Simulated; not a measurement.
Reactions of C₂F₂GeN₂ (`N#[C][Ge]([F])([F])[C]#N`).

Computed with an electronic-structure code on PBE0-D4/def2-TZVP structures; ΔE is electronic, products minus reactants. CCSD(T)/CBS adds triple-zeta CCSD(T) − MP2 to the extrapolated MP2 energy (def2 sets, frozen cores). This one scheme is used for every species. def2 core potentials past Kr. For Ge, Sn outer-core shells are correlated without core-valence functions, which leaves a few kJ/mol of doubt a bond. Scalar relativity is left out up to krypton. Each species was taken in one conformer, which may not be the lowest.

Task: Order these by ΔE at CCSD(T)/CBS, lowest first. (An estimate is asked.)
A. `N#[C][Ge]([F])([F])[C]#N` + `CC(C)=O` → `[CH3][Ge]([F])([F])[C]#N` + `CC(=O)C#N`
B. `N#[C][Ge]([F])([F])[C]#N` + `OC(F)[SiH3]` → `N#CC(O)(F)[SiH3]` + `N#[C][GeH]([F])[F]`
C. `N#[C][Ge]([F])([F])[C]#N` + `C=N` → `C=NC#N` + `N#[C][GeH]([F])[F]`
D. `N#[C][Ge]([F])([F])[C]#N` + `C1[SiH2]S1` → `N#[C][GeH]([F])[F]` + `N#C[SiH]1CS1`
E. `N#[C][Ge]([F])([F])[C]#N` + `[CH3][SnH2][CH3]` → `[CH3][Ge]([F])([F])[C]#N` + `[CH3][SnH2][C]#N`

Result: E (-0.83 eV), D (-0.47 eV), A (-0.20 eV), B (+0.19 eV), C (+0.36 eV).

Largest T1 diagnostic: 0.016, for `C=NC#N`.

Wall-clock times of runs on species here: PBE0-D4/def2-TZVP vibrational analysis (12 runs), 11 s to 3.1 min each. They ran on 2 to 4 threads of various AMD EPYC, Arm Neoverse and Intel Xeon processors (where recorded), plus one NVIDIA H100 GPU for one of the runs. Some shared hosts and GPUs; development build.
